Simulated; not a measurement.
Reactions of AlFH₄Si (`F[SiH2][AlH2]`).

Program: an electronic-structure code. Geometries: PBE0-D4/def2-TZVP. ΔE: electronic, gas phase. CCSD(T)/CBS adds triple-zeta CCSD(T) − MP2 to the extrapolated MP2 energy (def2 sets, frozen cores). This one scheme is used for every species. Double bonds are as drawn, so ΔE can hold a change between cis and trans. Functionals use def2-TZVPP. B3LYP here is the variant with VWN-RPA as its local correlation; programs differ in this. def2 core potentials past Kr. For Ge, Sn outer-core shells are correlated without core-valence functions, which leaves a few kJ/mol of doubt a bond. Scalar relativity is left out up to krypton. Each species was taken in one conformer, which may not be the lowest. Close contacts that the SMILES don't draw, and that count in the energies: S···Al 2.53 Å in `F[SiH]([AlH2])S`.

```
                                                                              reaction  CCSD/CBS(def2) (kJ/mol)  HF/CBS(def2) (kJ/mol)  B3LYP-D4 (kJ/mol)  PBE0-D4 (kJ/mol)
                                         `F[SiH2][AlH2]` + H₂S → `[AlH2][SiH2]S` + H–F                       61                     86                 65                49
                `F[SiH2][AlH2]` + `SC[CH2][SnH3]` → `F[SiH]([AlH2])S` + `C[CH2][SnH3]`                     -116                    -95               -122              -132
       `F[SiH2][AlH2]` + `C#C[SiH]([SiH3])Cl` → `[AlH2][SiH]([SiH3])Cl` + `C#C[SiH2]F`                      -21                    -20                -19               -20
               `F[SiH2][AlH2]` + `C=C(F)/C(F)=C/F` → `C=C(F)[SiH2][AlH2]` + `FC=C(F)F`                      197                    206                191               182
`F[SiH2][AlH2]` + `B[SiH]1[C@@H](F)[C@@H]1F` → `F[SiH](F)[AlH2]` + `B[Si@@H]1C[C@H]1F`                     -256                   -253               -244              -240
                         `F[SiH2][AlH2]` + `N=C(N)O` → `N/C(O)=[N]\[AlH2]` + `F[SiH3]`                     -121                   -132               -126              -110
                  `F[SiH2][AlH2]` + `C[B](Cl)[GeH3]` → `F[SiH]([AlH2])[GeH3]` + `CBCl`                      -25                    -29                -30               -31
            `F[SiH2][AlH2]` + `[AlH2][NH][SiH3]` → `F[SiH2][AlH][NH][SiH3]` + `[AlH3]`                        1                      4                 -2                -1
                               `F[SiH2][AlH2]` + `C=C=N` → `C=C=[N][AlH2]` + `F[SiH3]`                     -134                   -151               -137              -121
                              `F[SiH2][AlH2]` + `OBC(F)S` → `OB[SiH](F)[AlH2]` + `FCS`                       32                     33                 30                26
```

Q: Give the CCSD(T)/CBS values in the same order. (Best estimate.)

A: the program gave: 57, -121, -21, 195, -255, -121, -25, 0, -133, 32 kJ/mol.

Largest T1 diagnostic: 0.017, for `B[Si@@H]1C[C@H]1F`.

Wall-clock times of runs on species here (2 to 12 atoms): PBE0-D4/def2-TZVPP single point (30 runs), 0.15 to 7.5 s each; B3LYP-D4/def2-TZVPP single point (30 runs), 0.25 to 12 s each; PBE0-D4/def2-TZVP relaxation (30 runs), 0.6 s to 4.6 min each; CCSD(T)/def2-TZVPP single point (30 runs), 0.25 s to 8.1 min each; PBE0-D4/def2-TZVP vibrational analysis (23 runs), 1.2 s to 4.4 min each. They ran on 2 to 4 threads of various AMD EPYC, Arm Neoverse and Intel Xeon processors (where recorded). Some hosts were shared, and the program was a development build.
